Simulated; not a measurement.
An input meant for the cluster ReSe₂ (charge 0, doublet).

```yaml
crystal:
  periodic: [false, false, false]
  atoms:
    - {symbol: Re, position_ang: [-1.236040, 0.216023, -1.013705]}
    - {symbol: Se, position_ang: [-0.200842, -4.270125, 0.618402]}
    - {symbol: Se, position_ang: [1.436882, 4.054103, 0.395302]}
basis:
  gaussian: {orbitals: def2-SVPD, final_grid: {core_spheres: 5, valence_spheres: 4, degree: 11}}
magnetization: {spin_polarized: true, initial_magnetization: 1}
hamiltonian: {xc: {name: PBE}, dispersion: d4, pseudopotentials: {relativity: none}}
scf: {omitted_lower_state_checks: [starts]}
output: {forces: true}
```

```sh
$ dft run in.yaml --threads 4 --pin off --events-out ev --progress --plain --max-ram 3916MiB
```

It prints (some lines left out):

```
Functional definition: PBE
1214 factors; their error is unknown
mean field evaluation 1: about -132714.5203 eV, gradient 5.1e1 eV
mean field evaluation 2: about -131870.9837 eV, gradient 2.1e2 eV
mean field evaluation 4: about -132071.8813 eV, gradient 2.0e2 eV
mean field evaluation 8: about -132781.4892 eV, gradient 1.9e1 eV
mean field evaluation 16: about -132788.0472 eV, gradient 3.4e-3 eV
mean field evaluation 32: about -132788.0467 eV, gradient 1.7e-2 eV
mean field -132788.04720975 eV, -4879.8707279872 hartree, gradient 1.4e-10 eV, S^2 4.750007; 0 other end points of the search recorded, 0 dependent functions left out
reference -132788.04727042 eV, -4879.8707302166 hartree; 42, 41 occupied and 75, 76 virtual orbitals, 1214 factors
Total energy: -132788.09209188 eV, -4879.8723773752 hartree
Atom 0 at    -1.236040     0.216023    -1.013705 Å, force     0.056923    -0.007718     0.046278 eV/Å
Atom 1 at    -0.200842    -4.270125     0.618402 Å, force    -0.015248     0.068496    -0.024480 eV/Å
Atom 2 at     1.436882     4.054103     0.395302 Å, force    -0.041675    -0.060778    -0.021798 eV/Å
Dipole moment:    -0.074448    -0.038969    -0.051601 e Å
Checks for a lower state left out: starts
```

(1) Something in this input is off. What?

## Answers

(1) The geometry is stretched to more than twice its size. The run converged. The result belongs to that input, not to the species as meant. The charge 0 doublet is spin-contaminated (final ⟨S²⟩ up to 4.75, 0.75 for a pure state).

Timing: the run behind this (3 atoms in its input) took 4.4 s on 4 threads of Arm Neoverse V2. The host was shared with other jobs. The program was a development build.
